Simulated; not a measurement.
Values are calculated unless marked as measured or tabulated.
Problem. Neutral bohrium: order these configurations by energy. Level of theory: scalar-relativistic Kohn-Sham, r2SCAN, spin-polarised, spherical densities, finite nucleus; meta-GGA in the generalised Kohn-Sham scheme; Fermi nuclear charge, rms radius of each element as measured or else 0.836 A^(1/3) + 0.57 fm (a radial shooting solver on a logarithmic mesh with Libxc functionals). Open shells are filled with parallel spins first. [Rn] 5f14 6d4 7s2 7p1; [Rn] 5f14 6d5 7s1 7p1; [Rn] 5f14 6d5 7s2; [Rn] 5f14 6d6 7s1.

Solution. From the lowest, in eV above it: [Rn] 5f14 6d5 7s2 0.000; [Rn] 5f14 6d6 7s1 3.350; [Rn] 5f14 6d5 7s1 7p1 3.727; [Rn] 5f14 6d4 7s2 7p1 5.171.

Time and hardware: 4 timed runs behind this needed 0.25 to 2.8 s of wall time each, on one thread (processor not recorded).
